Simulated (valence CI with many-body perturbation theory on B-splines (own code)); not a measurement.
**E1 transitions of Rf39+**

Method: relativistic CI+MBPT: five valence electrons over a frozen Dirac-Fock core [Kr] 4d10 4f14, radial functions for each j: 11 s, 11 p, 10 d, 8 f, 5 g, 2 h, with the one-electron correlation potential Σ1, the two-electron term Σ2, the three-electron term Σ3, Breit, model QED; selected CI, second order for the rest, scaled by the run's own slope (own B-spline code, finite nucleus).

No measured spectrum was set against this ion. As an estimate, large intervals hold to a few tenths of a per cent, small ones and those within an open d or f shell to about a per cent. The list stops below the first excitations out of the core. The start configuration was taken from a lighter ion of the sequence.

Lines 1 to 17 of 17 in falling wavelength, among levels below 2342800 cm⁻¹, chosen from the strongest by gf and those to the six lowest levels. Wavelengths and rates use the calculated energies. Electric multipoles are in the length gauge, E1 and E2 with the static RPA response of the core. Weak lines are less certain than strong ones. Lines between different terms over intervals too small for the method are left out, as are lines whose strength nearly cancels. The highest levels of a list are the least certain.

Levels are named by their leading jj configuration (3d3/2^4 stands for four electrons in 3d with j = 3/2), which in mixed levels can hold well under half, so a name can repeat and another be missing.

```csv
λ vac (nm),Upper,Lower,A (s⁻¹),S (a.u.)
97.09,(5s^2 5p1/2 5p3/2^2) J=3/2,(5s^2 5p1/2^2 5d3/2) J=3/2,1.75e+03,3.16e-06
74.48,(5s^2 5p1/2^2 5d5/2) J=5/2,(5s^2 5p1/2 5p3/2^2) J=5/2,2.91e+05,3.56e-04
73.95,(5s^2 5p1/2 5p3/2^2) J=5/2,(5s^2 5p1/2^2 5d3/2) J=3/2,2.40e+05,2.87e-04
60.06,(5s^2 5p1/2^2 5d5/2) J=5/2,(5s^2 5p1/2 5p3/2^2) J=3/2,2.52e+05,1.62e-04
56.06,(5s^2 5p1/2 5p3/2^2) J=1/2,(5s^2 5p1/2^2 5d3/2) J=3/2,1.14e+05,1.99e-05
13.79,(5s 5p1/2^2 5p3/2^2) J=5/2,(5s^2 5p1/2 5p3/2^2) J=5/2,1.32e+10,1.03e-01
13.20,(5s 5p1/2^2 5p3/2^2) J=5/2,(5s^2 5p1/2 5p3/2^2) J=3/2,1.80e+10,1.23e-01
12.90,(5s 5p1/2^2 5p3/2^2) J=1/2,(5s^2 5p1/2 5p3/2^2) J=1/2,4.07e+10,8.62e-02
12.77,(5s 5p1/2^2 5p3/2^2) J=3/2,(5s^2 5p1/2 5p3/2^2) J=1/2,3.18e+07,1.31e-04
12.11,(5s 5p1/2^2 5p3/2^2) J=3/2,(5s^2 5p1/2 5p3/2^2) J=5/2,4.83e+10,1.69e-01
11.76,(5s 5p1/2^2 5p3/2^2) J=1/2,(5s^2 5p1/2 5p3/2^2) J=3/2,1.79e+08,2.88e-04
11.65,(5s 5p1/2^2 5p3/2^2) J=3/2,(5s^2 5p1/2 5p3/2^2) J=3/2,1.48e+10,4.61e-02
8.668,(5s^2 5p1/2^2 5d3/2) J=3/2,(5s^2 5p1/2^2 5p3/2) J=3/2,4.01e+10,5.16e-02
7.027,(5s^2 5p1/2^2 5d5/2) J=5/2,(5s^2 5p1/2^2 5p3/2) J=3/2,5.00e+11,5.14e-01
4.965,(5s 5p1/2^2 5p3/2^2) J=5/2,(5s^2 5p1/2^2 5p3/2) J=3/2,3.60e+11,1.30e-01
4.746,(5s 5p1/2^2 5p3/2^2) J=1/2,(5s^2 5p1/2^2 5p3/2) J=3/2,8.17e+11,8.62e-02
4.729,(5s 5p1/2^2 5p3/2^2) J=3/2,(5s^2 5p1/2^2 5p3/2) J=3/2,1.68e+12,3.50e-01
```

The run behind this took 2.4 min of wall time on one thread of Arm Neoverse V1. The host was shared, so the time is rough.
